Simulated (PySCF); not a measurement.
This PySCF input asks for the NMR shieldings of `[SiH2]([C@H](C[SiH2]C)CF)Br`, C$_{4}$H$_{12}$BrFSi$_{2}$; the geometry comes from GFN2-xTB.

```python
import basis_set_exchange as bse
import numpy as np
from pyscf import gto, dft
from pyscf.prop import nmr

atoms = """
C     3.204561   -0.671787   -0.249231
Si    1.699238    0.396412   -0.670671
C     0.158587   -0.429528    0.098232
C    -1.172576    0.274884   -0.189493
C    -1.287106    1.583433    0.571206
F    -1.475486    1.335282    1.914798
Si   -2.644533   -0.832540    0.302813
Br   -2.669080   -2.518599   -1.143842
H     3.093284   -1.683756   -0.627577
H     4.105948   -0.255017   -0.686699
H     3.360758   -0.735306    0.824092
H     1.899535    1.754516   -0.142058
H     1.488496    0.483719   -2.121467
H     0.275843   -0.515581    1.180887
H     0.110118   -1.452748   -0.286350
H    -1.223123    0.521133   -1.255629
H    -2.155287    2.166100    0.244873
H    -0.383091    2.192696    0.490227
H    -3.924735   -0.158448    0.134546
H    -2.466499   -1.444186    1.608309
"""
names = dict.fromkeys(["C", "Si", "F", "Br", "H"], "pcSseg-1")
basis = {el: gto.basis.parse(bse.get_basis(n, elements=[el], fmt="nwchem")) for el, n in names.items()}
mol = gto.M(atom=atoms, basis=basis, charge=0, verbose=0)
mf = dft.RKS(mol, xc="PBE0")
mf.grids.level = 2
mf.grids.alignment = dft.numint.BLKSIZE   # the property module wants whole blocks of grid points
mf.conv_tol = 1e-9
mf.kernel()

calc = nmr.RKS(mf)   # GIAO
C = mf.mo_coeff
Co = C[:, mf.mo_occ > 0]
resp = mf.gen_response(singlet=True, hermi=2)
def vind(x):   # induced exchange potential for any number of trial vectors
    d = np.einsum("pi,xij,qj->xpq", C, 2 * x.reshape(-1, C.shape[1], Co.shape[1]), Co, optimize=True)
    return np.einsum("xpq,pi,qj->xij", resp(d - d.transpose(0, 2, 1)), C, Co, optimize=True).ravel()
mo1, _ = nmr.rhf.solve_mo1(calc, with_cphf=vind)
sigma = calc.kernel(mo1)
for i, s in enumerate(sigma):   # ppm
    w = np.linalg.eigvalsh((s + s.T) / 2)
    print("%2d %-2s iso %8.1f  s11 %8.1f  s22 %8.1f  s33 %8.1f" % (i, mol.atom_pure_symbol(i), w.mean(), *w))
```

Question: Give the expected output.

Answer: 
```
 0 C  iso    194.3  s11    191.2  s22    193.0  s33    198.7
 1 Si iso    393.7  s11    352.9  s22    394.6  s33    433.6
 2 C  iso    175.5  s11    162.1  s22    170.7  s33    193.8
 3 C  iso    152.7  s11    133.1  s22    155.6  s33    169.3
 4 C  iso     99.6  s11     63.7  s22     85.5  s33    149.6
 5 F  iso    420.8  s11    365.6  s22    429.1  s33    467.7
 6 Si iso    355.2  s11    307.8  s22    365.8  s33    391.9
 7 Br iso   2809.7  s11   2671.9  s22   2862.4  s33   2894.8
 8 H  iso     31.5  s11     26.4  s22     29.9  s33     38.1
 9 H  iso     31.5  s11     26.5  s22     27.9  s33     40.1
10 H  iso     31.5  s11     26.8  s22     29.5  s33     38.4
11 H  iso     27.3  s11     22.9  s22     27.2  s33     31.8
12 H  iso     27.7  s11     24.0  s22     26.8  s33     32.4
13 H  iso     30.6  s11     26.0  s22     30.6  s33     35.2
14 H  iso     30.3  s11     22.5  s22     32.4  s33     36.1
15 H  iso     30.6  s11     27.7  s22     29.5  s33     34.7
16 H  iso     26.9  s11     22.7  s22     26.7  s33     31.2
17 H  iso     26.6  s11     22.2  s22     27.3  s33     30.3
18 H  iso     26.3  s11     21.0  s22     25.5  s33     32.4
19 H  iso     26.6  s11     21.6  s22     26.1  s33     32.1
```

These numbers come from an equivalent density-fitted implementation of the same equations, which agrees with the script to about 0.01 ppm for H and up to a few tenths of a ppm for heavy atoms, so last digits may differ.

Relativistic effects, spin–orbit coupling among them, are left out; they matter for Br and for the light atoms bonded to it.

Size and cost of the density-fitted run: 234 basis functions, 2.1 min wall time on 1 thread of an Arm Neoverse N1, shared host; peak memory 1.1 GiB.
